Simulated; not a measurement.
Neutral hassium inside a hard spherical wall (all orbitals vanish at R), configuration held at [Rn] 5f14 6d6 7s2 and not refilled when levels cross. All-electron calculation, scalar-relativistic Kohn-Sham, r2SCAN, spin-unpolarised, spherical densities, finite nucleus; meta-GGA in the generalised Kohn-Sham scheme; Fermi nuclear charge, rms radius 5.97 fm (estimated from 0.836 A^(1/3) + 0.57 fm). Program: a radial shooting solver on a logarithmic mesh with Libxc functionals. Eigenvalues in eV, with the zero of energy where the potential of the charges vanishes at infinity; a dash marks a level that is unbound or too diffuse for the functional's potential to be trusted. A positive occupied level is held by the wall or, in an anion where self-interaction has pushed it up, behind a barrier. The pressure on the wall is -dE/dV.

| R (bohr) | E (hartree) | kinetic (hartree) | e(6p) | e(5f) | e(7s) | e(6d) | e(7p, empty) | e(7d, empty) | pressure (GPa) |
|---|---|---|---|---|---|---|---|---|---|
| free | -42530.5141 | 54628.409 | -48.392 | -43.776 | -7.939 | -5.269 | - | - | 0 |
| 15 | -42530.5141 | 54628.409 | -48.392 | -43.776 | -7.939 | -5.269 | -0.748 | 1.704 | < 0.0001 |
| 8 | -42530.5124 | 54628.428 | -48.290 | -43.671 | -7.861 | -5.180 | -0.238 | 5.822 | 0.0898 |
| 6 | -42530.4844 | 54628.653 | -47.467 | -42.812 | -7.171 | -4.460 | 1.601 | 11.777 | 2.75 |
| 5 | -42530.3890 | 54629.265 | -45.803 | -41.035 | -5.566 | -2.968 | 4.877 | 19.308 | 17.0 |
| 4 | -42529.9598 | 54631.498 | -41.522 | -36.299 | -0.360 | 1.201 | 14.233 | 36.689 | 124 |
| 2.5 | -42523.1138 | 54661.234 | -16.690 | -7.890 | 51.742 | 32.778 | 92.739 | 146.56 | 5640 |
| 2 | -42507.8363 | 54722.707 | 16.853 | 25.232 | 137.68 | 79.255 | 205.19 | 283.26 | 32200 |
| 1.5 | -42441.4909 | 54965.730 | 132.67 | 112.25 | 414.50 | 232.91 | 537.02 | 657.53 | 282000 |

Time and hardware: 9 timed runs behind this needed 0.17 to 0.19 s of wall time each (median 0.18 s), on one thread (processor not recorded).
